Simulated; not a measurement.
Values are calculated unless marked as measured or tabulated.
The mean radii <r> (bohr) of the occupied orbitals of an atom or ion are listed with their occupations. Level of theory: scalar-relativistic Kohn-Sham, LB94 model potential, spin-polarised, spherical densities, finite nucleus; Fermi nuclear charge, rms radius of each element as measured or else 0.836 A^(1/3) + 0.57 fm (a radial shooting solver on a logarithmic mesh with Libxc functionals).

orbital  occ.      <r>
1s down     1  0.01279
1s up       1  0.01279
2s up       1  0.05363
2s down     1  0.05362
2p up       3  0.05056
2p down     3  0.05056
3s up       1   0.1376
3s down     1   0.1376
3p up       3   0.1422
3p down     3   0.1422
3d up       5   0.1294
3d down     5   0.1294
4s up       1   0.2815
4s down     1   0.2814
4p up       3   0.2984
4p down     3   0.2984
4d up       5   0.2983
4d down     4   0.2982

Name the element and its charge. Open shells, if any, are filled with parallel spins first.

Answer. Z = 96, curium, charge +51: Cm51+ in [Kr] 4d9. The 1s radius gives Z: for a bare nucleus <r> = (2 gamma + 1)/(2Z) with gamma = sqrt(1 - (Z/c)^2), 0.01264 bohr for Z = 96, and screening makes it slightly larger (0.01279 here). The occupations add up to 45, and the charge is Z minus that.

Timing: the calculation behind this took 0.17 s on one thread (processor not recorded).
